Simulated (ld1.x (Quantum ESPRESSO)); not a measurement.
Debugging a pseudopotential input (caesium, ld1.x (Quantum ESPRESSO) 7.5)

Command:

```bash
ld1.x < Cs.in > Cs.out
```

Input:

```
&input
   title='Cs', zed=55., rel=1, dft='PBESOL', iswitch=3,
   config='[Xe] 5d0 6s1 6p0',
   nld=3, rlderiv=4.60, eminld=-4.0, emaxld=5.0, deld=0.02
 /
 &inputp
   pseudotype=3, lpaw=.true., tm=.true., lloc=-2, rcloc=1.85,
   nlcc=.true., new_core_ps=.true., rcore=1.80,
   which_augfun='PSQ', rmatch_augfun_nc=.true.,
   file_pseudopw='Cs.UPF', file_wfcaegen='ae.wfc', file_wfcncgen='nc.wfc', file_beta='beta', file_chi='chi', file_wfcusgen='us.wfc'
 /
6
5S  1  0   2.00   0.00  2.25  2.35  0.0
6S  2  0   1.00   0.00  2.25  2.35  0.0
5P  2  1   6.00   0.00  0.05  0.05  0.0
6P  3  1   0.00   0.00  3.25  3.50  0.0
5D  3  2   0.00   0.00  3.55  4.25  0.0
5D  3  2   0.00   1.20  3.55  4.25  0.0
 &test
   configts(1)='5s2 5p6 5d0 6s1 6p0'
 /
```

This is an input that runs to its end, with one change: radius of 5P set to 0.05 bohr. The unchanged file is no sound one. The ghost test of this file was not conclusive. Its overlap operator is not positive definite in a basis up to 400 Ry (lowest eigenvalue p -0.17), so the file is unfit for use: the generalised eigenproblem breaks down once the basis is large enough, and its test numbers describe a broken file.

Q: How does the run end?

A: The program stops during the generation: "invmat: error in DGETRF".

```

      Local pseudo, rcloc= 1.855 Estimated cut-off energy=     9.17 Ry

      Computing core charge for nlcc:

       r > 1.81 : true rho core
      Core charge pseudized with two Bessel functions
      Integrated core pseudo-charge :   4.96
      Wfc-us  5S rcutus= 2.323  Estimated cut-off energy=     9.67 Ry
      Wfc-us  6S rcutus= 2.323  Estimated cut-off energy=    17.46 Ry
      Wfc-us  6P rcutus= 3.465  Estimated cut-off energy=    13.28 Ry
      Wfc-us  5D rcutus= 4.232  Estimated cut-off energy=     6.22 Ry
      Wfc-us  5D rcutus= 4.232  Estimated cut-off energy=     5.82 Ry

 %%%%%%%%%%%%%%%%%%%%%%%%%%%%%%%%%%%%%%%%%%%%%%%%%%%%%%%%%%%%%%%%%%%%%%%%%%%%%%
     Error in routine invmat (3):
     error in DGETRF
 %%%%%%%%%%%%%%%%%%%%%%%%%%%%%%%%%%%%%%%%%%%%%%%%%%%%%%%%%%%%%%%%%%%%%%%%%%%%%%

     stopping ...
```

Run times: of two timed runs behind this (1 unconverged or failed), the shorter lasted 0.8 s of wall time and the longer 8 s, on one thread (processor not recorded).
